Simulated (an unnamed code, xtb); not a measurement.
One start relaxed at several levels (xtb for GFN2-xTB, else the unnamed code in def2-TZVP; the unnamed code runs restricted): CH9NSi2 (intended: SMILES C[Si@H](N)[SiH3]), every atom displaced at random, sigma 0.30 A.

```xyz
13

C      1.0923    -1.3513     0.5935
Si    -0.0166     0.1306     0.7398
N     -1.5269     0.0691     1.2407
Si    -0.6672     0.6116    -1.3967
H      0.7348    -1.8888     0.2286
H      1.6339    -1.5284     1.8386
H      1.6022    -0.9254    -0.3265
H      0.9857     1.5719     1.3846
H     -2.5563     0.7020     0.8869
H     -0.7343    -0.0173     2.2272
H     -1.0346    -0.3765    -2.5877
H     -0.7046     1.8822    -2.0582
H      1.1916     1.1203    -2.7709
```
Charge 0, spin multiplicity 1.

Bonds are judged by distance (1.2 times the sum of covalent radii, 1.32 for bridging hydrogen, 1.5 where pieces are held stiffly; atoms across a flat four-ring of two O, N, S or halogen bridges, and doubly bridged s-block atoms, are not joined).

| level | first stationary point | lowering from it (kcal/mol) | final structure | point group | C–Si bonds (Å) | N–Si bonds (Å) | Si–Si bonds (Å) | lowest mode (cm⁻¹) | rough cost (core-s, shared machine) |
|---|---|---|---|---|---|---|---|---|---|
| GFN2-xTB | very flat minimum (lowest mode 16 cm⁻¹; its symmetry is not resolved) | 0.0 | same bonds | C1 | 1.901 | 1.730 | 2.307 | 16 | - |
| PBE | minimum | 0.0 | same bonds | C1 | 1.882 | 1.745 | 2.356 | 88 | 300 |
| PBE0 | minimum | 0.0 | same bonds | C1 | 1.870 | 1.729 | 2.347 | 90 | 700 |
